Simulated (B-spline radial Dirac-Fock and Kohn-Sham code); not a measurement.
**Auger decay of the 1s hole in Th⁴⁺**

System: the Th⁴⁺ ion, [Xe] 4f14 5d10 6s2 6p6, inside a Watson sphere of charge -4 and radius 2.4 Å (a model of the Madelung potential; inside it an electron's potential energy is raised by 24.0 eV).

These are calculated numbers from a radial B-spline solver; the model is a relativistic independent-particle model: LDA orbitals of the hole state, radiative multipoles to third order, Auger rates from the Coulomb interaction with a continuum orbital, Dirac-Fock energies. Kinetic energies are configuration averages from the vacuum level; the two-hole energies are estimated from single-hole states. The rates lack the Breit term, which in heavy atoms raises K-L1L1 and K-L1L2.

```csv
transition,kinetic energy (eV),width (meV),share (%)
K-L1L1,68361.5,191,9.6
K-L1L2,69151.6,299,15.0
K-L1L3,72578.5,175,8.8
K-L2L3,73301.2,387,19.5
K-L3L3,76722.1,128,6.4
K-L1M1,83834.4,78.0,3.9
K-L1M2,84170.7,69.5,3.5
K-L2M3,85749.1,79.6,4.0
K-L3M2,88346.6,69.1,3.5
K-L3M3,89151.0,53.1,2.7
```

The listed channels hold 77 % of the non-radiative rate. Summed by principal shells, of 1.98 eV in all: KLL 60.5 %, KLM 26.2 %, KLN 6.7 %, KMM 2.7 %, KLO 1.6 %, KMN 1.4 %.
